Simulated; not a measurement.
Results of a calculation; reference values are marked as such.
Task: Ionisation of neutral plutonium, [Rn] 5f6 7s2, to [Rn] 5f6 7s1 as the strength of local exchange is varied. Level of theory: scalar-relativistic Kohn-Sham, Slater X-alpha exchange (alpha = 2/3 is LDA exchange), no correlation, spin-polarised, spherical densities, point nucleus; open shells are filled with parallel spins first (spin-orbit coupling, left out, can overturn this in heavy ions) (a radial shooting solver on a logarithmic mesh with Libxc functionals).

alpha  E(Pu) (hartree)  exchange (hartree)  IE (eV)  -e of the level emptied (eV)  <r> of it (bohr)
0.601      -29500.3092           -419.8645    4.689                    2.612 (7s)             4.461
0.61       -29506.6504           -426.2496    4.721                    2.645 (7s)             4.451
0.648      -29533.4404           -453.2398    4.861                    2.789 (7s)             4.411
0.667      -29546.8451           -466.7536    4.934                    2.864 (7s)             4.390
0.729      -29590.6315           -510.9383    5.178                    3.120 (7s)             4.320
0.892      -29706.0733           -627.7343    5.878                    3.858 (7s)             4.135
?          -29558.1383           -478.1434    4.995                    2.929 (7s)             4.372

Which alpha was used in the last row?

Result: alpha = 0.683. NIST Atomic Spectra Database: 6.026 eV (measured). The central value is not met in this range of alpha. Open shells are spherical and high-spin; term and fine-structure splittings are not resolved. Spin-orbit splitting is averaged out at the scalar-relativistic level.

Run times: 14 timed runs behind this needed 0.49 to 0.52 s of wall time each (median 0.49 s), on one thread (processor not recorded).
